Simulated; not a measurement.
Kinetic energies: the exact non-interacting value of the Kohn-Sham orbitals and orbital-free approximations, as 100 (|E| - |E exact|)/|E exact|, negative where the magnitude is too small. Species: Mc [Rn] 5f14 6d10 7s2 7p3; Be2+ [He]; Ar3+ [Ne] 3s2 3p3. All-electron calculation, non-relativistic Kohn-Sham, exchange-only LDA, spin-polarised, spherical densities, point nucleus. Program: a radial shooting solver on a logarithmic mesh with Libxc functionals. Every spin shell is full or empty, so the densities are truly spherical. Functionals are evaluated on that one density, not self-consistently.

| functional | Mc | Be2+ | Ar3+ |
|---|---|---|---|
| exact (hartree) | 43563.9 | 13.2943 | 521.599 |
| Thomas-Fermi | -4.10 | -9.46 | -7.11 |
| von Weizsacker | -68.69 | 0.00 | -41.06 |
| TF + vW/9 | -0.63 | +1.65 | -0.57 |
| APBEK | +0.04 | +1.11 | +0.26 |
| revAPBEK | +0.16 | +2.00 | +0.60 |
| Perdew 92 | -0.62 | +1.67 | -0.55 |
| Thakkar | -0.88 | +1.48 | -0.11 |
| PG1 | +10.78 | +53.61 | +23.79 |
| DePristo-Kress | -0.21 | +1.66 | +0.06 |
| Ernzerhof | -0.45 | +5.28 | +0.03 |

Cost: 3 timed runs behind this took 0.06 to 0.36 s of wall time each, on one thread (processor not recorded).
